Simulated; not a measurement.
Reactions of ClGeH$_{7}$Si$_{2}$ (`Cl[SiH2][SiH2][GeH3]`).

Calculated with an electronic-structure code (gas phase, PBE0-D4/def2-TZVP geometries, no zero-point term in ΔE). CCSD(T)/CBS adds triple-zeta CCSD(T) − MP2 to the extrapolated MP2 energy (def2 sets, frozen cores). This one scheme is used for every species. DFT in def2-TZVPP. B3LYP here is the variant with VWN-RPA as its local correlation; programs differ in this. For Ge, Se outer-core shells are correlated without core-valence functions, which leaves a few kJ/mol of doubt a bond. Scalar relativity is left out up to krypton. Each species was taken in one conformer, which may not be the lowest. Close contacts that the SMILES don't draw, and that count in the energies: Cl···B 2.28 Å in `B[SiH2][SiH2]Cl`; Cl···B 2.32 Å in `CB([SiH3])CCl`.

```tsv
reaction	B2PLYP (kcal/mol)	ωB97X-V (kcal/mol)	CCSD/CBS(def2) (kcal/mol)	B3LYP-D4 (kcal/mol)	CCSD(T)/CBS(def2) (kcal/mol)
`Cl[SiH2][SiH2][GeH3]` + `BCN[SiH3]` → `[SiH3]N[CH2][GeH3]` + `B[SiH2][SiH2]Cl`	18.2	17.7	18.4	18.4	16.7
`Cl[SiH2][SiH2][GeH3]` + `CB(C)[SiH3]` → `[SiH3][SiH2][GeH3]` + `CB([SiH3])CCl`	37.1	36.9	37.9	36.8	36.7
`Cl[SiH2][SiH2][GeH3]` + `CS[SiH2]O` → `CS[SiH2][GeH3]` + `O[SiH2][SiH2]Cl`	6.6	6.6	6.5	6.2	6.6
`Cl[SiH2][SiH2][GeH3]` + `N=C(F)[SiH3]` → `F[SiH2][SiH2]Cl` + `N=[C]([SiH3])[GeH3]`	-24.7	-22.0	-26.4	-23.1	-25.9
`Cl[SiH2][SiH2][GeH3]` + `[SiH3][GeH2][Cl]` → `[SiH3][GeH2][SiH2][SiH2][GeH3]` + Cl₂	74.3	73.2	73.1	70.5	71.5
`Cl[SiH2][SiH2][GeH3]` + `B[SeH]` → `B[Se][SiH2]Cl` + `[SiH3][GeH3]`	-12.6	-11.5	-12.6	-11.5	-12.5
`Cl[SiH2][SiH2][GeH3]` + `CSS` → `CS[S][GeH3]` + `[SiH3][SiH2]Cl`	-6.1	-5.4	-5.3	-5.7	-5.4
```

Largest T1 diagnostic: 0.014, for `N=C(F)[SiH3]`.

Wall times of runs on species here (2 to 17 atoms): PBE0-D4/def2-TZVPP single point (22 runs), 0.6 to 7 s each on 2 to 4 threads, plus one NVIDIA H100 GPU for one of the runs; PBE0-D4/def2-TZVP vibrational analysis (16 runs), 4.2 s to 3.5 min each on 2 to 4 threads. They ran on various AMD EPYC, Arm Neoverse and Intel Xeon processors (where recorded). Some hosts and some GPUs were shared, and the program was a development build.
